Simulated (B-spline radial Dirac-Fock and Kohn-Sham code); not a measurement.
# Kohn-Sham estimates against Dirac-Fock for the levels of U⁷³⁺

System: U⁷³⁺, configuration [Ar] 3d1.

The density-functional columns are spherical, spin-unpolarised Dirac-Kohn-Sham results without Breit or QED terms: −ε is minus the orbital energy of the initial state and ΔSCF the difference of two total energies. The reference in the last column comes from Dirac-Fock energy differences between relaxed states, corrected for Breit and QED terms. All numbers are from an atomic code on a B-spline grid, in eV; a selection of levels is shown. The Kohn-Sham columns are given as differences from the reference. For the 1s level of heavy atoms much of the gap between ΔSCF and the reference is the Breit and QED part, -738.6 eV here; for other levels the error of the functional can be larger.

| level | LDA −ε − DF | LDA ΔSCF − DF | Dirac-Fock |
| --- | --- | --- | --- |
| 1s | -94.5 | +737.4 | 121856.6 |
| 2s | -209.2 | -7.0 | 27827.7 |
| 2p1/2 | -135.8 | +115.9 | 27069.4 |
| 2p3/2 | -170.2 | +35.6 | 23226.8 |
| 3s | -102.6 | -19.3 | 10870.3 |
| 3p1/2 | -57.3 | +32.4 | 10559.3 |
| 3p3/2 | -67.8 | +12.3 | 9547.8 |
| 3d | -86.2 | +6.2 | 9078.6 |

Values without a named source are computed, but for edge energies of neutral atoms, which are taken from tables.
